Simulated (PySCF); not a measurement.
C₂H₃S (SMILES [CH]1CS1), doublet, at a GFN2-xTB geometry. Base run: DF-SCAN/cc-pVTZ run with PySCF.

PySCF was given this input:
```python
from pyscf import gto, scf, dft

mol = gto.M(
    atom='''
C     0.052941   -0.723578   -0.775682
S    -0.048996   -0.074574    0.808611
C    -0.035316    0.729533   -0.834819
H     0.835951   -1.371669   -1.116288
H     0.827210    1.351631   -1.060041
H    -0.984976    1.177494   -1.098431
''',
    basis='cc-pvtz',
    charge=0,
    spin=1,
    verbose=4,
)

mf = dft.UKS(mol)
mf.xc = 'scan'
mf = mf.density_fit(auxbasis='def2-universal-jkfit')
mf.kernel()
mf.analyze()
```

Variants of this job, named by their change:

| change | ΔE vs base (mEh) | grid points | electrons on the grid |
|---|---|---|---|
| base | 0.000 | 76544 | 31.00000 |
| grids.atom_grid = (75, 302) | 4.892 | 86400 | 31.00000 |
| grids.level = 7 | 3.547 | 408848 | 31.00000 |
| grids.atom_grid = (30, 110) | 20.106 | 14736 | 31.00019 |
| grids.prune = off | -0.002 | 125320 | 31.00000 |
| grids.radi_method = mura_knowles | 3.279 | 72440 | 31.00000 |
| grids.level = 1 | -0.520 | 24096 | 30.99997 |
| grids.prune = dft.gen_grid.treutler_prune | -0.030 | 67952 | 31.00000 |
| grids.radi_method = delley | 5.735 | 81488 | 31.00000 |
| grids.level = 0 | 34.773 | 5656 | 31.00422 |
| grids.atom_grid = (150, 974) | 4.715 | 479640 | 31.00000 |

Open shells are given as the SCF converged; they aren't shown to be the lowest states, and a large step between rows can be another state.
